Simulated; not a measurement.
Values are calculated unless marked as measured or tabulated.
All-electron atom: V II in [Ar] 3d3 4p1 (not the ground configuration).

Level of theory: non-relativistic Kohn-Sham, PBE, spin-unpolarised, spherical densities, point nucleus (a radial shooting solver on a logarithmic mesh with Libxc functionals).

Energy parts (eV):
| part | energy |
|---|---|
| total | -25664.511 |
| kinetic | 25642.498 |
| electron-nucleus | -60654.077 |
| Hartree | 10561.110 |
| exchange-correlation | -1214.041 |

Orbitals (lengths in bohr, moments of r in powers of bohr; r(90%) holds 90 % of the orbital's charge):
orbital  occ.  eigenvalue (eV)     <r^2>  r(90%)      <r>
1s          2        -5334.557  0.006031   0.119  0.06705
2s          2        -603.8519    0.1142   0.482   0.3110
2p          6        -510.7068   0.09318   0.451   0.2751
3s          2         -77.9818     1.055    1.43   0.9563
3p          6         -52.7247     1.222    1.57    1.019
3d          3         -13.9416     2.400    2.35    1.355
4p          1          -7.4537     16.03    5.59    3.743

The highest occupied level is 4p at -7.454 eV. Virial ratio -V/T = 2.00086. The density falls to 0.001 e/bohr^3 at r = 4.38 bohr. The electron density at the nucleus is 8181 e/bohr^3.

Run time: the run behind this took 0.07 s of wall time on one thread (processor not recorded).
